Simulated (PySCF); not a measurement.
**Structure elucidation problem**

The spectra below were simulated for a compound C5H9FO.

1H NMR (300 MHz, computed): δ 5.13 (m, 2H), 5.05 (m, 1H), 4.00 (s, 3H), 1.83 (d, 3H).

13C{1H} NMR (computed): δ 158.5 (C), 118.0 (CH), 84.7 (CH2), 57.2 (CH3), 13.2 (CH3).

Fast rotation and ring inversion assumed for equivalent nuclei, no relativistic terms, in vacuum, single conformer. Shieldings: GIAO PBE0/pcSseg-1; geometry from GFN2-xTB; PySCF.

References, each an isolated molecule treated in the same way: 1H (σ = 31.72 ppm) and 13C (σ = 186.93 ppm) against TMS.

Question: Which candidate is it?
A. CC(C)(C)C(=O)F
B. COC(F)=C(C)C
C. C/C=C(/CF)OC

Answer: C. 

- Rings plus π bonds: 1 (no ring in the answer).
- 5 carbon signals for 5 carbons: no two carbons are equivalent.
- Carbon types of the structure: 1 × C, 1 × CH, 1 × CH2, 2 × CH3, which accounts for all hydrogens.
- δC 158.5: alkene carbon bearing oxygen; an sp2 carbon further deshielded by the attached heteroatom.
- δC 118.0: β carbon of an enol-ether or enamine type C=C.
- δC 84.7: allylic sp3 CH2 bonded to F; pulled downfield by the heteroatom.
- δC 13.2: allylic methyl carbon; saturated and bonded to C and H only.
- δH 1.83: hydrogen on an allylic methyl carbon; allylic position.

The others: COC(F)=C(C)C would give 3 signals for carbon-bound and other non-exchanging H, not 4; CC(C)(C)C(=O)F would give 3 carbon signals, not 5.

Splittings by 19F in the carbon and heteronuclear signals aren't shown, as no couplings were computed. Shifts are as computed. Against solution values, carbons near 30 ppm lie about +3 ppm off and those near 130 ppm about +5 ppm. Of 1211 compounds with measured shifts, 218 miss one by over three times the rms of a fit or turn the order of signals round; such compounds aren't used in these exercises. No couplings were computed; multiplicities are counted from neighbouring protons, with m where these are inequivalent, close in shift, in a saturated or five-membered ring or joined by F or P, and br s for small geminal =CH2 splittings.

Timing: 3 timed runs behind this (PBE0/pcSseg-1 NMR shielding; inputs of 16 atoms) took 22 to 60 s of wall time each, on one thread of Arm Neoverse V1 (where recorded). Some hosts were shared with other jobs.
